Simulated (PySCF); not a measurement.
Identify the unknown among the candidates.

All candidates are C5H8O2.

- 13C NMR: chemical shifts (computed TMS as zero) by class: 170.4 (1 C), 71.3 (1 C), 34.1 (1 C), 27.2 (1 C), 25.0 (1 C) ppm [GIAO PBE0/pcSseg-1]
- NMR, other nuclei: isotropic shieldings of nuclei other than C and H, by class: -132 (1 O), 127 (1 O) ppm [GIAO PBE0/pcSseg-1]
- Dipole: 5.14 D [CAM-B3LYP/def2-SVPD]
- 1H NMR: chemical shifts (computed TMS as zero) by class: 4.48 (2 H), 2.52 (2 H), 1.74 (2 H), 1.60 (2 H) ppm [GIAO PBE0/pcSseg-1]
- Polarisability: 63.1 au [CAM-B3LYP/def2-SVPD]
- Rotational structure: rotational constants A, B, C: 4.690, 2.592, 1.793 GHz [GFN2-xTB]
- UV, strongest line: among the 8 lowest singlet transitions: S3 at 7.76 eV (160 nm, f = 0.124) [TDDFT CAM-B3LYP/def2-SVPD]

Electronic properties: PySCF, gas phase, density fitting. Levels stand in brackets. Geometry: GFN2-xTB, one conformer, isolated molecule. NMR values are class means; diastereotopic atoms form classes of their own.

Task: Which candidate is it?
A. `C=COC(=O)CC`
B. `C=CCCC(=O)O`
C. `O=C1CCCCO1`
D. `OC[C@H]1CC=CO1`
E. `C=COCC(C)=O`

Result: C. It is `O=C1CCCCO1`. Numbering: `[O:1]=[C:2]1[CH2:3][CH2:4][CH2:5][CH2:6][O:7]1`. Its formula, C5H8O2, gives 2 degrees of unsaturation: 1 ring and 1 π bond in the structure found. 5 carbons fall into 5 classes; from least to most shielded: ester carbonyl carbon [C2] (170.4 ppm), ring sp3 carbon bound to oxygen [C6] (71.3 ppm), sp3 carbon next to a carbonyl [C3] (34.1 ppm), ring CH2 carbon [C5] (27.2 ppm), ring CH2 carbon [C4] (25.0 ppm). Hydrogen classes from least to most shielded: 2 H on an sp3 carbon bound to oxygen, C6 (4.48 ppm), 2 H on an sp3 carbon next to a carbonyl, C3 (2.52 ppm), 2 H on a ring CH2 carbon, C4 (1.74 ppm), 2 H on a ring CH2 carbon, C5 (1.60 ppm). The other shieldings belong to: -132 ppm, ester carbonyl oxygen [O1]; 127 ppm, ester single-bonded oxygen [O7]. The optimised geometry has point group C1 and is an asymmetric top.

The others, at the same levels:
- `C=COCC(C)=O` fails: its computed 13C shifts are 211.9 (1 C), 158.5 (1 C), 89.6 (1 C), 74.6 (1 C), 31.2 (1 C) ppm, 1H shifts are 6.81 (1 H), 4.33 (1 H), 4.14 (1 H), 4.06 (2 H), 2.43 (3 H) ppm and rotational constant A is 6.775 GHz (against 4.690 GHz).
- `OC[C@H]1CC=CO1` fails: its computed strongest line among the 8 lowest singlet transitions is S2 at 6.40 eV (194 nm, f = 0.144) (against S3 at 7.76 eV), rotational constant A is 6.000 GHz (against 4.690 GHz) and smallest rotational constant is 1.650 GHz (against 1.793 GHz).
- `C=CCCC(=O)O` fails: its computed 13C shifts are 177.8 (1 C), 146.5 (1 C), 123.4 (1 C), 37.8 (1 C), 37.7 (1 C) ppm, 1H shifts are 6.15 (1 H), 5.91 (1 H), 5.43 (1 H), 5.34 (1 H), 2.50 (2 H), 2.38 (2 H) ppm and rotational constant A is 3.942 GHz (against 4.690 GHz).
- `C=COC(=O)CC` fails: its computed 13C shifts are 176.8 (1 C), 149.3 (1 C), 100.8 (1 C), 30.8 (1 C), 10.4 (1 C) ppm, 1H shifts are 7.97 (1 H), 5.07 (1 H), 4.82 (1 H), 2.44 (2 H), 1.16 (3 H) ppm and rotational constant A is 8.899 GHz (against 4.690 GHz).

Each candidate is one conformer, not necessarily the lowest. Dipoles, sizes and rotational constants follow the conformer. The torsions of the flexible species, by atom-mapped SMILES:
- `[CH2:1]=[CH:2][O:3][CH2:4][C:5]([CH3:6])=[O:7]`: C1–C2–O3–C4 0°, C2–O3–C4–C5 179°, O3–C4–C5–C6 -1°
- `[OH:1][CH2:2][C@H:3]1[CH2:4][CH:5]=[CH:6][O:7]1`: O1–C2–C3–C4 180°, H–O1–C2–C3 50°
- `[CH2:1]=[CH:2][CH2:3][CH2:4][C:5](=[O:6])[OH:7]`: C1–C2–C3–C4 116°, C2–C3–C4–C5 -64°, C3–C4–C5–O6 -77°, H–O7–C5–C4 -177°
- `[CH2:1]=[CH:2][O:3][C:4](=[O:5])[CH2:6][CH3:7]`: C1–C2–O3–C4 180°, C2–O3–C4–O5 0°, O3–C4–C6–C7 180°

The conformers of `O=C1CCCCO1` aren't listed.

Wall time of the runs with 15 atoms in the input: PBE0/pcSseg-1 NMR shielding (4 runs), 12 to 19 s each; TDDFT B3LYP/def2-SVPD, 36 s; TDDFT PBE0/def2-SVPD (2 runs), 19 to 70 s each; TDDFT CAM-B3LYP/def2-SVPD (2 runs), 39 to 57 s each. They ran on one thread of Intel Xeon 6975P-C (where recorded). The times give a sense of scale, and aren't a controlled comparison. Some hosts were shared, so the times are rough.
